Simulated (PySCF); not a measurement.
Geometry:
```csv
atom,x (Å),y (Å),z (Å)
N1,2.700,0.580,-0.077
Si2,1.322,-0.400,-0.408
N3,0.142,0.285,0.656
C4,-1.178,-0.248,0.774
C5,-2.101,0.153,-0.380
F6,-1.786,-0.518,-1.514
F7,-3.389,-0.169,-0.100
H8,3.520,0.420,-0.637
H9,2.972,0.703,0.886
H10,1.368,-1.814,-0.016
H11,1.100,-0.253,-1.847
H12,0.161,1.288,0.761
H13,-1.656,0.091,1.701
H14,-1.118,-1.338,0.789
H15,-2.063,1.229,-0.609
```

Geometry: GFN2-xTB; GIAO shifts from PySCF 2.14.0 with density-fitted response routines, gas phase, non-relativistic, averaged over equivalent atoms.

At KT2/pcSseg-1 (166 basis functions, 52 s wall time on 1 thread of an Intel Xeon, shared host):
| atoms | δ (ppm) |
| --- | --- |
| N3 | 30.6 |
| N1 | 14.0 |
| Si2 | -31.8 |
| C5 | 126.2 |
| C4 | 52.0 |
| F6/F7 | -160.8 |
| H15 | 5.97 |
| H10/H11 | 5.34 |
| H13/H14 | 3.26 |
| H12 | 0.14 |
| H8/H9 | 0.07 |

δ = σ(ref) − σ, references computed at the same level: ¹⁵N (σ = 266.52 ppm) against NH3; ²⁹Si (σ = 357.42 ppm), ¹³C (σ = 185.60 ppm), ¹H (σ = 31.62 ppm) vs TMS; ¹⁹F (σ = 131.39 ppm) against CFCl3.

Question: Predict the values at PBE0/pcSseg-1 on the same geometry.

Answer: 
```json
{"atoms": "N3", "δ at PBE0/pcSseg-1": "26.2", "change": "-4.4"}
{"atoms": "N1", "δ at PBE0/pcSseg-1": "12.8", "change": "-1.2"}
{"atoms": "Si2", "δ at PBE0/pcSseg-1": "-30.1", "change": "+1.7"}
{"atoms": "C5", "δ at PBE0/pcSseg-1": "126.1", "change": "-0.1"}
{"atoms": "C4", "δ at PBE0/pcSseg-1": "50.5", "change": "-1.5"}
{"atoms": "F6/F7", "δ at PBE0/pcSseg-1": "-139.6", "change": "+21.2"}
{"atoms": "H15", "δ at PBE0/pcSseg-1": "5.85", "change": "-0.12"}
{"atoms": "H10/H11", "δ at PBE0/pcSseg-1": "5.09", "change": "-0.25"}
{"atoms": "H13/H14", "δ at PBE0/pcSseg-1": "3.22", "change": "-0.04"}
{"atoms": "H12", "δ at PBE0/pcSseg-1": "0.17", "change": "+0.03"}
{"atoms": "H8/H9", "δ at PBE0/pcSseg-1": "0.14", "change": "+0.07"}
```

Referencing at the same level of theory: NH3 for ¹⁵N (σref 267.73); ²⁹Si (σref 349.16) and ¹³C (σref 186.93) and ¹H (σref 31.72) against TMS; CFCl3 for ¹⁹F (σref 170.95).

The largest change is at F6/F7 (fluorine of a CF2 group). Cost: 166 basis functions, 18 s wall time on 1 thread of an Intel Xeon 6975P-C, shared host.

Unscaled 19F shifts against computed CFCl3 carry errors that often reach 10 to 50 ppm. Experimental scales use liquid or dissolved standards, which lie at an offset from isolated NH3 (liquid NH3: subtract about 20 ppm).
